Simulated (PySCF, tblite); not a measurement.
Isomers of C7H12F (doublet state). Method: GFN2-xTB as coded in tblite; computed harmonic values from a numerical Hessian at the method's own geometry, unscaled. The method is semi-empirical: single wavenumbers can be off by several per cent or more. One conformer each. Open shells enter through the occupations alone, without spin polarisation, and single modes of such species can be off by tens of per cent.

Electronic energies: B3LYP/pcH-1 single points on the GFN2-xTB geometries (PySCF, gas phase).

```tsv
SMILES	electronic energy, lowest = 0 (kcal/mol)
CC(C)/[C]=C\[C@@H](C)F	30.3
[CH2][C@@H]1CCC[C@H]1CF	14.7
[CH2][C@@H](CC)C(=C)CF	29.5
CC[C@@H]1[C](C)[C@@H]1CF	37.0
C[C@@H]1[CH][C@H](CF)CC1	9.1
C[C]1CCC[C@@H](F)C1	0.0
CC[C]1[C@@H](C)[C@H]1CF	34.9
```

**Question.** How do GFN2-xTB zero-point energies change the relative energies?

**Answer.** 
```
                  SMILES  ZPE (kcal/mol)  of it from modes above 1550 cm⁻¹  electronic (kcal/mol)  with ZPE, lowest = 0 (kcal/mol)  lowest mode (cm⁻¹)  rings
     C[C]1CCC[C@@H](F)C1           108.4                              50.8                    0.0                              0.0                  66      1
C[C@@H]1[CH][C@H](CF)CC1           107.9                              51.3                    9.1                              8.5                  57      1
 [CH2][C@@H]1CCC[C@H]1CF           107.6                              51.6                   14.7                             13.8                   4      1
  [CH2][C@@H](CC)C(=C)CF           105.2                              54.5                   29.5                             26.3                  35      0
  CC(C)/[C]=C\[C@@H](C)F           106.0                              54.2                   30.3                             27.8                  35      0
 CC[C]1[C@@H](C)[C@H]1CF           106.5                              51.1                   34.9                             33.0                  43      1
CC[C@@H]1[C](C)[C@@H]1CF           106.5                              51.2                   37.0                             35.1                  41      1
```

The zero-point energies span 3.2 kcal/mol, from `[CH2][C@@H](CC)C(=C)CF` to `C[C]1CCC[C@@H](F)C1`. The order is unchanged.

**Question.** And how do the electronic energies of GFN2-xTB itself compare?

**Answer.** `C[C]1CCC[C@@H](F)C1` 0.0; `C[C@@H]1[CH][C@H](CF)CC1` 8.0; `[CH2][C@@H]1CCC[C@H]1CF` 14.4; `[CH2][C@@H](CC)C(=C)CF` 42.1; `CC(C)/[C]=C\[C@@H](C)F` 40.4; `CC[C]1[C@@H](C)[C@H]1CF` 37.8; `CC[C@@H]1[C](C)[C@@H]1CF` 37.1 kcal/mol, lowest = 0. Against the energies above, taken from the same isomer `C[C]1CCC[C@@H](F)C1`, the largest difference is 12.6 kcal/mol.

**Question.** What do entropy and thermal enthalpy add at 298.15 K and 1 bar (rigid rotor, harmonic oscillator, one conformer each)?

**Answer.** 
```tsv
SMILES	point group	symmetry number	S (cal/(mol K))	H − H(0) (kcal/mol)	ZPE + H − H(0) − TS (kcal/mol)
C[C]1CCC[C@@H](F)C1	C1	1	91.9	5.94	87.0
C[C@@H]1[CH][C@H](CF)CC1	C1	1	92.7	6.09	86.3
[CH2][C@@H](CC)C(=C)CF	C1	1	100.6	7.10	82.3
CC(C)/[C]=C\[C@@H](C)F	C1	1	102.2	7.13	82.6
CC[C]1[C@@H](C)[C@H]1CF	C1	1	100.4	6.86	83.4
CC[C@@H]1[C](C)[C@@H]1CF	C1	1	100.7	6.88	83.4
```

S holds R ln(2S + 1) for the spin.

Not tabulated: `[CH2][C@@H]1CCC[C@H]1CF` (lowest mode only 4 cm⁻¹).

Wall-clock times with 20 atoms in the input: PySCF (7 runs), 77 s to 3.7 min each. They ran on one thread of various Arm Neoverse and Intel Xeon processors. The hosts were shared with other jobs, which can slow a run.
